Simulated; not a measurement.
diphosphane (H4P2), singlet, geometry from GFN2-xTB; PBE0/def2-SVP.

A correct input:

Here is a job for the program.
Input:
```yaml
crystal:
  periodic: [false, false, false]
  atoms:
    - {symbol: P, position_ang: [-0.96539623, -0.47513455, -0.03279552]}
    - {symbol: P, position_ang: [0.96539623, 0.47513455, 0.03279552]}
    - {symbol: H, position_ang: [-1.49020664, 0.30760915, 0.99617880]}
    - {symbol: H, position_ang: [-1.46238425, 0.38946218, -1.00869367]}
    - {symbol: H, position_ang: [1.46238425, -0.38946218, 1.00869367]}
    - {symbol: H, position_ang: [1.49020664, -0.30760915, -0.99617880]}
basis:
  gaussian:
    orbitals: def2-SVP
hamiltonian:
  xc: pbe0
```

It converges to -684.61347 Eh.

Edit:
Input:
```diff
   gaussian:
-    orbitals: def2-SVP
+  orbitals: def2-SVP
 hamiltonian:
```

Predict the outcome of the edited job.

The block under gaussian lost its indent. The program stops before any SCF cycle: `Error: YAML parse error: error: line 11 column 11: 'gaussian:' is empty; name the basis at 'orbitals', or remove the key`.

Edit:
```diff
   xc: pbe0
+accuracy: tight
```

What does the program do after this edit?

accuracy has a value that isn't offered. The program stops before any SCF cycle: `Error: YAML parse error: error: line 15 column 1: unknown variant 'tight', expected one of low, medium, high`.

Edit:
```diff
   xc: pbe0
+magnetization: {spin_polarized: true, initial_magnetization: 1}
```

Predict the outcome of the edited job.

initial_magnetization was given the multiplicity, not the unpaired electrons. The program stops before any SCF cycle: `Error: a molecule whose nuclei and cores have a total charge of 34 cannot have a net charge of 0 together with 1 unpaired electrons`.

Edit:
Input:
```diff
   gaussian:
-    orbitals: def2-SVP
+    orbitals_basis: def2-SVP
 hamiltonian:
```

Predict the outcome of the edited job.

A key is misspelt. The program stops before any SCF cycle: `Error: YAML parse error: error: line 12 column 5: unknown field 'orbitals_basis', expected one of orbitals, fitting, final_grid, nuclear_model, ghost_atoms, point_charges, symmetry_tolerance_ang, pivot_positions_ang, initial_orbitals, maximum_overlap, occupati`.
